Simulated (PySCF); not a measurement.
# Radiative rates from a computed spectrum

Compound: C7H8FN.
Bonds: C1–N2, N2–C3, C3–C4 (aromatic), C4–C5 (aromatic), C5–C6 (aromatic), C6–C7 (aromatic), C7–F8, C7–C9 (aromatic), C3–C9 (aromatic). Hydrogens: H10, H11, H12 on C1; H13 on N2; H14 on C4; H15 on C5; H16 on C6; H17 on C9.

The calculation used TDDFT B3LYP/def2-SVPD, vertical, gas phase, core orbitals frozen in the response in PySCF. Isolated species at its GFN2-xTB geometry (one conformer only). Torsions of this conformer, `[CH3:1][NH:2][c:3]1[cH:4][cH:5][cH:6][c:7]([F:8])[cH:9]1`: C1–N2–C3–C4 168°.

A / s⁻¹ = 0.6670 f (ν̃ / cm⁻¹)² and τ = 1/A in vacuum; |μ| follows from f = (2/3) ΔE |μ|² (atomic units, 1 au = 2.5417 D); ∫σ dE = 109.76 f Mb·eV.

Only emission to the ground state at the vertical energy is counted.

Energies and rates of the computed singlets with f of 0.002 or more:

```json
{"state": "S1", "E (eV)": "4.70", "A (s⁻¹)": "3.09×10⁷"}
{"state": "S3", "E (eV)": "5.43", "A (s⁻¹)": "2.84×10⁸"}
{"state": "S4", "E (eV)": "5.79", "A (s⁻¹)": "1.71×10⁷"}
{"state": "S7", "E (eV)": "6.37", "A (s⁻¹)": "2.29×10⁸"}
{"state": "S8", "E (eV)": "6.51", "A (s⁻¹)": "5.45×10⁷"}
```

Q: Go back from the rates to the oscillator strengths and transition dipoles.

A: f = A / (0.6670 ν̃²), and |μ| follows from f:

```csv
state,f,|μ| (D),τ,"main configurations (H = HOMO, L = LUMO)"
S1,0.032,1.35,32 ns,"H→L (89%), H-1→L+1 (10%)"
S3,0.222,3.29,3.5 ns,"H→L+1 (87%), H-1→L (8%)"
S4,0.012,0.73,58 ns,H→L+3 (95%)
S7,0.130,2.32,4.4 ns,"H-1→L+1 (41%), H-1→L (34%), H-2→L (15%)"
S8,0.030,1.10,18 ns,H-1→L+2 (86%)
```

Q: How much energy does a mole of photons resonant with S3 carry?

A: 5.425 eV × 96.485 = 523 kJ/mol (125 kcal/mol).

Q: By what factor does the largest A in the list exceed the smallest?

A: S3 has 17 times the rate of S4.

Q: Suppose S1 emitted 0.3 eV lower with the same transition dipole. How would A change?

A: At fixed |μ|, A goes as the cube of the energy: (4.40/4.70)³ = 0.82, which makes τ about 39 ns.

The run took 49 s wall (grids of density and orbitals included) on an Arm Neoverse V2 with one thread (shared host), and the process peaked at 0.98 GiB of memory.
